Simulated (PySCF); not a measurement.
I3Si, charge +1, singlet, at a GFN2-xTB geometry (a state made from the parent by changing its charge) (core potentials on I); PySCF with PBE0/def2-SV(P).

Input for PySCF:
```python
from pyscf import gto, scf, dft

mol = gto.M(
    atom='''
I    -1.995948   -1.358900    0.001896
Si    0.000000    0.000000   -0.000000
I     2.173791   -1.047706   -0.085821
I    -0.177843    2.406605    0.083926
''',
    basis='def2-sv(p)',
    ecp={'I': 'def2-sv(p)'},
    charge=1,
    spin=0,
    verbose=5,
)

mf = dft.RKS(mol)
mf.xc = 'pbe0'
mf.kernel()
```

Output, abridged:

```
PySCF version 2.14.0

[INPUT] verbose = 5
[INPUT] max_memory = 4000
[INPUT] num. atoms = 4
[INPUT] num. electrons = 88
[INPUT] charge = 1
[INPUT] spin (= nelec alpha-beta = 2S) = 0
[INPUT] symmetry False subgroup None
[INPUT] Mole.unit = angstrom
[INPUT] Symbol           X                Y                Z      unit          X                Y                Z       unit  Magmom
[...]
[INPUT] ---------------- BASIS SET ----------------
[INPUT] l, kappa, [nprim/nctr], expnt,             c_1 c_2 ...
[INPUT] I
[...]
                                1.7625986449      0.35271525193
[...]
                                23.336842412      -0.14989397324
                                19.583446104      0.36436474913
                                8.5112089186      -0.75538138199
                                2.1996161861      0.82816359356
                                1.0668970454      0.4216104811
[...]
                                10.558754576      -0.3837037278
                                1.5015895485      0.83554174719
                                0.64597173095     0.16787259488
[...]
                                15.616239482      -0.0050768108881
                                4.5266002139      0.29151065356
                                2.0529808766      0.51145783605
                                0.87640281623     0.31232025297
[...]
[INPUT] Si
[...]
                                1038.4346419      0.0099966546241
                                235.8758148       0.044910165101
                                66.069385169      0.1146363854
                                20.247945761      0.10280063858
[...]
                                3.6370788192      -0.43028836252
                                1.4002048599      -0.41382774969
[...]
                                41.907258846      0.043399431982
                                12.955294367      0.15632019351
                                4.4383267393      0.29419996982
                                1.5462247904      0.23536823814
[...]
nuclear repulsion = 467.35479981881
number of shells = 38
number of NR pGTOs = 219
number of NR cGTOs = 96
basis = def2-sv(p)
ecp = {'I': 'def2-sv(p)'}

******** <class 'pyscf.dft.rks.RKS'> ********
method = RKS
initial guess = minao
damping factor = 0
level_shift factor = 0
DIIS = <class 'pyscf.scf.diis.CDIIS'>
diis_start_cycle = 1
diis_space = 8
diis_damp = 0
SCF conv_tol = 1e-09
SCF conv_tol_grad = None
SCF max_cycles = 50
direct_scf = True
direct_scf_tol = 1e-13
XC library pyscf.dft.libxc version 7.1.2
    S. Lehtola, C. Steigemann, M. J. T. Oliveira, and M. A. L. Marques,  SoftwareX 7, 1–5 (2018)
XC functionals = pbe0
    C. Adamo and V. Barone,  J. Chem. Phys. 110, 6158 (1999)
    M. Ernzerhof and G. E. Scuseria,  J. Chem. Phys. 110, 5029 (1999)
radial grids:
    Treutler-Ahlrichs [JCP 102, 346 (1995); DOI:10.1063/1.469408] (M4) radial grids

becke partition: Becke, JCP 88, 2547 (1988); DOI:10.1063/1.454033
pruning grids: <function nwchem_prune>
grids dens level: 3
symmetrized grids: False
atomic radii adjust function: <function treutler_atomic_radii_adjust>
small_rho_cutoff = 0
Set gradient conv threshold to 3.16228e-05
Initial guess from minao.
Density of valence part of ANO basis will be used as initial guess for I
atom I rad-grids = 95, ang-grids = [ 50  50  50  50  50  50  50  50  50  50  50  50  50  50  50  50  50  50
  50  50  50  50  50  50  50  50  50  50  50  50  86  86  86  86  86  86
  86  86  86  86  86  86  86  86  86  86 350 350 350 350 350 350 350 350
 350 350 350 434 434 434 434 434 434 434 434 434 434 434 434 434 434 434
 434 434 434 434 434 434 434 434 350 350 350 350 350 350 350 350 350 350
 350 350 350 350 350]
atom Si rad-grids = 80, ang-grids = [ 50  50  50  50  50  50  50  50  50  50  50  50  50  50  50  50  50  50
  50  50  50  50  50  86  86  86  86  86  86  86  86  86  86  86  86  86
 350 350 350 350 350 350 350 350 434 434 434 434 434 434 434 434 434 434
[...]
  1.86574882e+01  5.57214401e+01  5.57305275e+01  5.57305352e+01]
nelec by numeric integration = 88.00000025528556
E1 = -2870.3013302976415  E2 = 1220.7165421535656  Ecoul = 1307.9841757928502  Exc = -87.26763363928467
cycle= 9 E= -1182.22998832527  delta_E= -6.78e-08  |g|= 4.64e-05  |ddm|= 0.000683
[...]
  mo_energy =
[-6.65592887e+01 -7.10907736e+00 -7.10907162e+00 -7.10906326e+00
 -5.64359397e+00 -5.12589348e+00 -5.12588898e+00 -5.12587934e+00
 -5.11346345e+00 -5.11345680e+00 -5.11345007e+00 -5.11068869e+00
 -5.11068225e+00 -5.11067480e+00 -3.98305250e+00 -3.97919908e+00
 -3.97919807e+00 -2.15298413e+00 -2.15297560e+00 -2.15297167e+00
 -2.14942405e+00 -2.14942220e+00 -2.14940975e+00 -2.14713564e+00
 -2.14712858e+00 -2.14711289e+00 -2.13639285e+00 -2.13638338e+00
 -2.13637793e+00 -2.13628523e+00 -2.13627967e+00 -2.13627097e+00
 -9.47029754e-01 -9.15211529e-01 -9.15206950e-01 -7.03390232e-01
 -5.72314361e-01 -5.72311708e-01 -5.18960046e-01 -4.85257057e-01
 -4.85254150e-01 -4.77409191e-01 -4.77405130e-01 -4.61967106e-01
 -3.04033021e-01 -3.01594411e-01 -1.89477378e-01 -1.89476884e-01
 -5.43831868e-02  2.69381678e-02  2.69388125e-02  7.57674775e-02
  7.57696860e-02  1.24052682e-01  1.24055556e-01  1.35005238e-01
  1.92420443e-01  1.96823614e-01  2.03334105e-01  2.09952866e-01
  2.09954491e-01  2.21481277e-01  2.26852550e-01  2.26853550e-01
  2.36477804e-01  2.36481358e-01  2.41230616e-01  2.55768641e-01
  2.55769206e-01  2.56098483e-01  2.82152973e-01  2.82154232e-01
  3.36103325e-01  3.46523358e-01  4.05265897e-01  4.35010040e-01
  4.35012091e-01  4.37385237e-01  4.37386179e-01  5.21625314e-01
  5.21627521e-01  6.76932630e-01  7.39710239e-01  7.39712658e-01
  1.83476009e+01  1.83476087e+01  1.83895683e+01  1.83895769e+01
  1.83897340e+01  1.84847895e+01  1.84905008e+01  1.86574769e+01
  1.86574834e+01  5.57214356e+01  5.57305224e+01  5.57305313e+01]
nelec by numeric integration = 88.00000025528348
E1 = -2870.3017135500104  E2 = 1220.7169254053229  Ecoul = 1307.9845697607834  Exc = -87.26764435546066
cycle= 10 E= -1182.22998832588  delta_E= -6.12e-10  |g|= 2.31e-05  |ddm|= 0.00011
[...]
  mo_energy =
[-6.65592911e+01 -7.10908192e+00 -7.10907042e+00 -7.10906144e+00
 -5.64359557e+00 -5.12589776e+00 -5.12588779e+00 -5.12587775e+00
 -5.11346847e+00 -5.11345557e+00 -5.11344769e+00 -5.11069306e+00
 -5.11068109e+00 -5.11067314e+00 -3.98305418e+00 -3.97920071e+00
 -3.97919968e+00 -2.15298968e+00 -2.15297444e+00 -2.15296870e+00
 -2.14942757e+00 -2.14942105e+00 -2.14940874e+00 -2.14713832e+00
 -2.14712784e+00 -2.14711241e+00 -2.13639723e+00 -2.13638246e+00
 -2.13637584e+00 -2.13628963e+00 -2.13627862e+00 -2.13626899e+00
 -9.47030326e-01 -9.15213097e-01 -9.15206229e-01 -7.03390767e-01
 -5.72315528e-01 -5.72311420e-01 -5.18960513e-01 -4.85258243e-01
 -4.85253592e-01 -4.77410528e-01 -4.77404437e-01 -4.61967368e-01
 -3.04033554e-01 -3.01594910e-01 -1.89477996e-01 -1.89477421e-01
 -5.43837823e-02  2.69371905e-02  2.69387380e-02  7.57663028e-02
  7.57696522e-02  1.24051754e-01  1.24056234e-01  1.35005012e-01
  1.92420098e-01  1.96822975e-01  2.03333810e-01  2.09952193e-01
  2.09954691e-01  2.21480899e-01  2.26852290e-01  2.26853278e-01
  2.36476502e-01  2.36482106e-01  2.41230363e-01  2.55768590e-01
  2.55768778e-01  2.56098161e-01  2.82152887e-01  2.82153392e-01
  3.36103142e-01  3.46522830e-01  4.05265628e-01  4.35008760e-01
  4.35012188e-01  4.37383485e-01  4.37386718e-01  5.21624330e-01
  5.21627665e-01  6.76932122e-01  7.39708986e-01  7.39712941e-01
  1.83475995e+01  1.83476091e+01  1.83895665e+01  1.83895776e+01
  1.83897337e+01  1.84847890e+01  1.84905003e+01  1.86574742e+01
  1.86574851e+01  5.57214350e+01  5.57305198e+01  5.57305327e+01]
nelec by numeric integration = 88.00000025527862
E1 = -2870.3017681255196  E2 = 1220.716979981076  Ecoul = 1307.984625387433  Exc = -87.26764540635685
Extra cycle  E= -1182.22998832563  delta_E= 2.44e-10  |g|= 3.37e-05  |ddm|= 0.000111
converged SCF energy = -1182.22998832563
```
